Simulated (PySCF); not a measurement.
Here is a job for PySCF.
```python
from pyscf import gto, scf, dft

mol = gto.M(
    atom='''
I    -0.00000000   -0.00000000   -0.02909860
H     0.00000000    0.00000000    1.54222583
''',
    basis='def2-svpd',
    ecp={'I': 'def2-svpd'},
    verbose=4,
)

mf = dft.RKS(mol)
mf.xc = 'revpbe'
mf.kernel()
```

Task: What does this run give for the total energy, number of basis functions, nuclear repulsion energy, HOMO-LUMO gap?

Result: 
```yaml
total_energy: -298.3388 Eh
number_of_basis_functions: 43
nuclear_repulsion_energy: 8.4193 Eh
HOMO-LUMO gap: 5.22 eV
```
